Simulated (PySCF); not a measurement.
C3H10NSi, charge -1, singlet, at a GFN2-xTB geometry (a state made from the parent by changing its charge); CAMB3LYP/STO-3G (PySCF).

Input for PySCF:
```python
from pyscf import gto, scf, dft

mol = gto.Mole()
mol.atom = '''
    C    -1.05549079    1.36090645    0.54687999
    C    -0.69625093   -0.14339471    0.57470144
    C    -1.99769807   -0.95794180    0.42271706
    N     0.21025449   -0.53570049   -0.43673146
    Si    1.75166045    0.01669341   -0.60113148
    H    -1.79147588    1.61547421    1.31385061
    H    -1.45471715    1.61750660   -0.43243647
    H    -0.15265714    1.94387611    0.70892803
    H    -0.31161853   -0.34726868    1.60761508
    H    -1.76769870   -2.01975335    0.47150811
    H    -2.71762272   -0.71207872    1.20658760
    H    -2.44195984   -0.74990925   -0.54847598
    H     2.74664405   -0.16064572    0.53356239
    H     2.35746434   -0.70935483   -1.75156861
    H     2.03525264    1.48092990   -0.90240052
'''
mol.basis = 'sto-3g'
mol.charge = -1
mol.verbose = 4
mol.build()

mf = dft.RKS(mol)
mf.xc = 'camb3lyp'
mf.diis = False
mf.max_cycle = 100
mf.kernel()
mf.analyze()
```

The log (banner, timings and long lists left out):

```
PySCF version 2.14.0

[INPUT] verbose = 4
[INPUT] num. atoms = 15
[INPUT] num. electrons = 50
[INPUT] charge = -1
[INPUT] spin (= nelec alpha-beta = 2S) = 0
[INPUT] symmetry False subgroup None
[INPUT] Mole.unit = angstrom
[INPUT] Symbol           X                Y                Z      unit          X                Y                Z       unit  Magmom
[...]
nuclear repulsion = 233.62918656841
number of shells = 27
number of NR pGTOs = 117
number of NR cGTOs = 39
basis = sto-3g
ecp = {}

******** <class 'pyscf.dft.rks.RKS'> ********
method = RKS
initial guess = minao
damping factor = 0
level_shift factor = 0
DIIS disabled
SCF conv_tol = 1e-09
SCF conv_tol_grad = None
SCF max_cycles = 100
direct_scf = True
direct_scf_tol = 1e-13
XC library pyscf.dft.libxc version 7.1.2
    S. Lehtola, C. Steigemann, M. J. T. Oliveira, and M. A. L. Marques,  SoftwareX 7, 1–5 (2018)
XC functionals = camb3lyp
    T. Yanai, D. P. Tew, and N. C. Handy,  Chem. Phys. Lett. 393, 51 (2004)
radial grids:
    Treutler-Ahlrichs [JCP 102, 346 (1995); DOI:10.1063/1.469408] (M4) radial grids

becke partition: Becke, JCP 88, 2547 (1988); DOI:10.1063/1.454033
pruning grids: <function nwchem_prune>
grids dens level: 3
symmetrized grids: False
atomic radii adjust function: <function treutler_atomic_radii_adjust>
small_rho_cutoff = 0
Set gradient conv threshold to 3.16228e-05
Initial guess from minao.
tot grids = 173520
init E= -459.039335660139
[...]
cycle= 1 E= -458.588251948533  delta_E= 0.451  |g|= 0.684  |ddm|= 4.56
[...]
cycle= 2 E= -458.472443105028  delta_E= 0.116  |g|= 0.984  |ddm|= 2.62
[...]
cycle= 3 E= -458.553383599209  delta_E= -0.0809  |g|= 0.754  |ddm|= 2.72
[...]
cycle= 4 E= -458.327804301508  delta_E= 0.226  |g|= 1.21  |ddm|= 3.04
[...]
cycle= 5 E= -458.460221335451  delta_E= -0.132  |g|= 0.894  |ddm|= 3.25
[...]
cycle= 6 E= -458.002201945876  delta_E= 0.458  |g|= 1.62  |ddm|= 3.79
[...]
cycle= 7 E= -458.272832011323  delta_E= -0.271  |g|= 1.11  |ddm|=  4.1
[...]
cycle= 8 E= -457.109935321483  delta_E= 1.16  |g|= 2.36  |ddm|=  5.1
[...]
cycle= 9 E= -457.789166861684  delta_E= -0.679  |g|= 1.49  |ddm|= 5.58
[...]
cycle= 10 E= -454.400593019141  delta_E= 3.39  |g|= 3.16  |ddm|= 7.56
[...]
cycle= 11 E= -448.506404164497  delta_E= 5.89  |g|= 2.83  |ddm|= 11.4
[...]
cycle= 12 E= -437.414784418973  delta_E= 11.1  |g|= 4.19  |ddm|= 15.7
[...]
cycle= 13 E= -427.145097715718  delta_E= 10.3  |g|= 3.65  |ddm|=   19
[...]
[...]
[...]
cycle= 85 E= -419.453458696938  delta_E=  1.9  |g|= 2.93  |ddm|= 22.9
[...]
cycle= 86 E= -421.357536002291  delta_E= -1.9  |g|= 2.71  |ddm|= 22.9
[...]
cycle= 87 E= -419.453458696938  delta_E=  1.9  |g|= 2.93  |ddm|= 22.9
[...]
cycle= 88 E= -421.357536002291  delta_E= -1.9  |g|= 2.71  |ddm|= 22.9
[...]
cycle= 89 E= -419.453458696937  delta_E=  1.9  |g|= 2.93  |ddm|= 22.9
[...]
cycle= 90 E= -421.357536002292  delta_E= -1.9  |g|= 2.71  |ddm|= 22.9
[...]
cycle= 91 E= -419.453458696938  delta_E=  1.9  |g|= 2.93  |ddm|= 22.9
[...]
cycle= 92 E= -421.357536002291  delta_E= -1.9  |g|= 2.71  |ddm|= 22.9
[...]
cycle= 93 E= -419.453458696938  delta_E=  1.9  |g|= 2.93  |ddm|= 22.9
[...]
cycle= 94 E= -421.357536002291  delta_E= -1.9  |g|= 2.71  |ddm|= 22.9
[...]
cycle= 95 E= -419.453458696938  delta_E=  1.9  |g|= 2.93  |ddm|= 22.9
[...]
cycle= 96 E= -421.357536002291  delta_E= -1.9  |g|= 2.71  |ddm|= 22.9
[...]
cycle= 97 E= -419.453458696938  delta_E=  1.9  |g|= 2.93  |ddm|= 22.9
[...]
cycle= 98 E= -421.357536002291  delta_E= -1.9  |g|= 2.71  |ddm|= 22.9
[...]
cycle= 99 E= -419.453458696938  delta_E=  1.9  |g|= 2.93  |ddm|= 22.9
[...]
cycle= 100 E= -421.35753600229  delta_E= -1.9  |g|= 2.71  |ddm|= 22.9
SCF not converged.
SCF energy = -421.35753600229
**** SCF Summaries ****
Total Energy =                        -421.357536002290431
Nuclear Repulsion Energy =             233.629186568409892
One-electron Energy =                -1085.591957392118275
Two-electron Energy =                  430.605234821417980
Two-electron Coulomb Energy =          480.935530280317153
DFT Exchange-Correlation Energy =      -50.330295458899201
HOMO-LUMO gap [eV] =                     3.034226983944459
**** MO energy ****
[...]
 ** Mulliken pop on meta-lowdin orthogonal AOs  **
 ** Mulliken pop  **
[...]
 ** Mulliken atomic charges  **
charge of    0C =     -3.94206
charge of    1C =      3.40589
charge of    2C =      3.99528
charge of    3N =      2.71262
charge of    4Si =     -3.96195
charge of    5H =     -0.99960
charge of    6H =     -0.99973
charge of    7H =     -0.99986
charge of    8H =     -0.21049
charge of    9H =      0.99967
charge of   10H =      0.99837
charge of   11H =      0.99970
charge of   12H =     -0.99916
charge of   13H =     -0.99947
charge of   14H =     -0.99920

WARN: System has nonzero charge -1; the dipole moment is origin-dependent.
Location of origin: [0. 0. 0.]

Dipole moment(X, Y, Z, Debye): -115.84312, -101.96592, 20.23340
```

The run did not converge; its last values are not results.
